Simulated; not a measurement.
Reactions of C3H7NSi (`C[SiH2]C1=NC1`).

Computed with an electronic-structure code on PBE0-D4/def2-TZVP structures; ΔE is electronic, products minus reactants. CBS: MP2 limit from def2 TZ/QZ plus the TZ coupled-cluster correction, frozen cores. This one scheme is used for every species. DFT in def2-TZVPP. Triplets are unrestricted, without spin–orbit coupling. def2 core potentials past Kr. For I, Sb outer-core shells are correlated without core-valence functions, which leaves a few kJ/mol of doubt a bond. One conformer a species, not always the lowest.

```json
{"reaction": "`C[SiH2]C1=NC1` + `BNC=C` → `BN(C=C)[SiH2]C` + `C1=NC1`", "B2PLYP (kJ/mol)": "-7"}
{"reaction": "`C[SiH2]C1=NC1` + `OC(F)[SiH3]` → `C[SiH2]C(O)F` + `[SiH3]C1=NC1`", "B2PLYP (kJ/mol)": "1"}
{"reaction": "`C[SiH2]C1=NC1` + HI → `I[SiH2]C1=NC1` + CH₄", "B2PLYP (kJ/mol)": "-84"}
{"reaction": "`C[SiH2]C1=NC1` → `CC1=NC1` + `[SiH2]`", "B2PLYP (kJ/mol)": "259"}
{"reaction": "`C[SiH2]C1=NC1` → `C[SiH](C)C#N`", "B2PLYP (kJ/mol)": "-240"}
{"reaction": "`C[SiH2]C1=NC1` + `CC=N` → `C/C=N\\[SiH2]C` + `C1=NC1`", "B2PLYP (kJ/mol)": "-13"}
{"reaction": "`C[SiH2]C1=NC1` → `[SiH3]C1=NC1` + `[CH2]` (triplet)", "B2PLYP (kJ/mol)": "473"}
{"reaction": "`C[SiH2]C1=NC1` → `NC1=C[SiH2]C1`", "B2PLYP (kJ/mol)": "-90"}
{"reaction": "`C[SiH2]C1=NC1` + `[SH][SbH2]` → `C[S][SbH2]` + `[SiH3]C1=NC1`", "B2PLYP (kJ/mol)": "62"}
{"reaction": "`C[SiH2]C1=NC1` + `[SH][SbH2]` → `C[SiH2][SbH][SH]` + `C1=NC1`", "B2PLYP (kJ/mol)": "-7"}
```

(1) Give the CCSD(T)/CBS values in the same order. (An estimate is asked.)

Largest T1 diagnostic: 0.014, for `[SiH2]`.

Answers

(1) The program gave: -15, 0, -88, 267, -237, -12, 483, -94, 62, -15 kJ/mol.

Wall-clock times of runs on species here (2 to 16 atoms): PBE0-D4/def2-TZVPP single point (20 runs), 0.25 to 6 s each; PBE0-D4/def2-TZVP relaxation (20 runs), 0.85 to 77 s each; CCSD(T)/def2-TZVPP single point (20 runs), 0.35 s to 28 min each; PBE0-D4/def2-TZVP vibrational analysis (18 runs), 0.9 s to 5.8 min each. They ran on 2 to 4 threads of various AMD EPYC, Arm Neoverse and Intel Xeon processors (where recorded). Some hosts were shared, and the program was a development build.
